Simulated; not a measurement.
Input (CCSD(T)/def2-TZVPPD): A basis named .json is the Basis Set Exchange file of that set.

Input:
```yaml
crystal:
  periodic: [false, false, false]
  atoms:
    - {symbol: Ca, position_ang: [0.00000000, 0.00000000, 0.00000000]}
    - {symbol: Cl, position_ang: [0.00000000, 0.00000000, 2.46962058]}
    - {symbol: Cl, position_ang: [-0.00000000, -0.00000000, -2.46962058]}
basis:
  gaussian:
    orbitals: def2-TZVPPD.json
magnetization: {spin_polarized: true, initial_magnetization: 2}
correlation: {method: ccsd_t, electrons: outside_noble_gas}
```

End of the output:

```
mean field evaluation 832: about -43420.9582 eV, gradient 3.7e-1 eV
mean field evaluation 864: about -43420.9550 eV, gradient 1.6e-3 eV
mean field evaluation 896: about -43420.8656 eV, gradient 1.1e-1 eV
mean field evaluation 928: about -43419.8788 eV, gradient 5.8e-4 eV
mean field evaluation 960: about -43422.7803 eV, gradient 2.8e-1 eV
mean field evaluation 992: about -43422.6946 eV, gradient 3.1e-2 eV
mean field evaluation 1024: about -43420.9550 eV, gradient 2.5e-2 eV
mean field evaluation 1056: about -43421.0332 eV, gradient 4.2e-2 eV
mean field evaluation 1088: about -43420.8660 eV, gradient 1.0e-2 eV
mean field evaluation 1120: about -43420.6729 eV, gradient 3.9e0 eV
mean field evaluation 1152: about -43422.7927 eV, gradient 1.3e0 eV
mean field evaluation 1184: about -43421.8002 eV, gradient 6.0e-3 eV
mean field evaluation 1216: about -43420.9526 eV, gradient 4.4e-1 eV
mean field evaluation 1248: about -43422.6302 eV, gradient 1.2e1 eV
mean field evaluation 1280: about -43420.9550 eV, gradient 5.6e-4 eV
mean field -43423.74690549 eV, -1595.7932651041 hartree, gradient 1.6e-6 eV, S^2 2.010747; 31 other end points of the search recorded, 0 dependent functions left out
determinant -43423.74690549 eV, -1595.7932651041 hartree, with singles and doubles -43435.00030292 eV, -1596.2068198318 hartree
determinant -43423.35569669 eV, -1595.7788884457 hartree, with singles and doubles -43434.69403368 eV, -1596.1955646449 hartree
determinant -43422.83234279 eV, -1595.7596555447 hartree, with singles and doubles -43434.76330528 eV, -1596.1981103290 hartree
determinant -43422.81346179 eV, -1595.7589616806 hartree, with singles and doubles -43434.67617600 eV, -1596.1949083872 hartree
determinant -43422.69465610 eV, -1595.7545956521 hartree, with singles and doubles -43434.62225214 eV, -1596.1929267219 hartree
determinant -43422.21876237 eV, -1595.7371068803 hartree, with singles and doubles -43433.39947175 eV, -1596.1479903712 hartree
determinant -43422.01206379 eV, -1595.7295108472 hartree, with singles and doubles -43433.20503396 eV, -1596.1408449144 hartree
determinant -43421.80016587 eV, -1595.7217237424 hartree, with singles and doubles -43433.80732146 eV, -1596.1629785715 hartree
determinant -43421.63149506 eV, -1595.7155252047 hartree, with singles and doubles -43432.90914548 eV, -1596.1299712133 hartree
determinant -43421.12449247 eV, -1595.6968932031 hartree, with singles and doubles -43433.04161714 eV, -1596.1348394568 hartree
determinant -43421.03325760 eV, -1595.6935403833 hartree, with singles and doubles -43432.89958463 eV, -1596.1296198584 hartree
determinant -43420.95940291 eV, -1595.6908262737 hartree, with singles and doubles -43432.92325194 eV, -1596.1304896160 hartree
determinant -43420.95497125 eV, -1595.6906634132 hartree, with singles and doubles -43432.80617855 eV, -1596.1261872484 hartree
determinant -43420.86602071 eV, -1595.6873945411 hartree, with singles and doubles -43432.77235514 eV, -1596.1249442608 hartree
determinant -43423.74690549 eV, -1595.7932651041 hartree, with singles and doubles -43434.97868239 eV, -1596.2060252917 hartree
determinant -43423.35569669 eV, -1595.7788884457 hartree, with singles and doubles -43434.67223491 eV, -1596.1947635547 hartree
determinant -43422.83234279 eV, -1595.7596555447 hartree, with singles and doubles -43434.73641493 eV, -1596.1971221271 hartree
determinant -43423.74690549 eV, -1595.7932651041 hartree, with singles and doubles -43434.97925625 eV, -1596.2060463809 hartree
determinant -43423.35569669 eV, -1595.7788884457 hartree, with singles and doubles -43434.69236881 eV, -1596.1955034618 hartree
determinant -43422.83234279 eV, -1595.7596555447 hartree, with singles and doubles -43434.75751574 eV, -1596.1978975673 hartree
determinant -43422.81346179 eV, -1595.7589616806 hartree, with singles and doubles -43434.68804930 eV, -1596.1953447227 hartree
determinant -43422.69465610 eV, -1595.7545956521 hartree, with singles and doubles -43434.64736454 eV, -1596.1938495853 hartree
19 core orbitals not correlated
reference -43423.74690549 eV, -1595.7932651041 hartree; 9, 7 occupied and 110, 112 virtual orbitals, 974 factors
second order -10.14093580 eV of doubles, -0.00000000 eV of singles
coupled cluster: 0.97 GiB planned
cycle   1  -11.23234752 eV  change    3.2e-6 eV  update   1.8e-6
perturbative correction -0.43542711 eV, -0.0160016512 hartree
Total energy: -43435.41468013 eV, -1596.2220479132 hartree
```
